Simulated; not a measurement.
Consider the ligand exchange at the Sn–C bond: `C[C](F)(Cl)[SnH3]` + `C#CN` → `C#C[NH][SnH3]` + `CC(F)Cl`.

Program: an electronic-structure code. Geometries: PBE0-D4/def2-TZVP. ΔE: electronic, gas phase. CBS: MP2 limit from def2 TZ/QZ plus the TZ coupled-cluster correction, frozen cores. This one scheme is used for every species. DFT in def2-TZVPP. def2 core potentials past Kr. For Sn outer-core shells are correlated without core-valence functions, which leaves a few kJ/mol of doubt a bond. Each species was taken in one conformer, which may not be the lowest.

CCSD(T)/CBS gives -43.1 kJ/mol.

Q: Another level gave -48.9 kJ/mol. Which?
A. B2PLYP/def2-TZVPP
B. r2SCAN-D4/def2-TZVPP
C. HF/def2-TZVPP
D. PBE-D4/def2-TZVPP

A: A. B2PLYP -48.9, r2SCAN-D4 -43.1, HF/def2-TZVPP -66.1, PBE-D4 -37.2 kJ/mol.

Largest T1 diagnostic among the species: 0.014.

From PBE to PBE0 (25 % exact exchange), in def2-TZVPP and without D4, ΔE moves by −4.9 kJ/mol. In def2-TZVPP, CCSD(T) changes the Hartree–Fock value by +21.2 kJ/mol (the triples alone add +2.8 kJ/mol) and MP2 changes it by +20.0 kJ/mol.

CCSD(T)/CBS has its own doubt, a few kJ/mol and more with outer-core shells, so smaller differences from it don't rank the levels.

Wall times of runs on species here (6 to 11 atoms): PBE-D4/def2-TZVPP single point (4 runs), 0.6 to 4.1 s each; PBE0-D4/def2-TZVP vibrational analysis (3 runs), 15 s to 2.9 min each. They ran on 2 threads of AMD EPYC 7R13 or Arm Neoverse V1 (where recorded). Some hosts were shared, and the program was a development build.
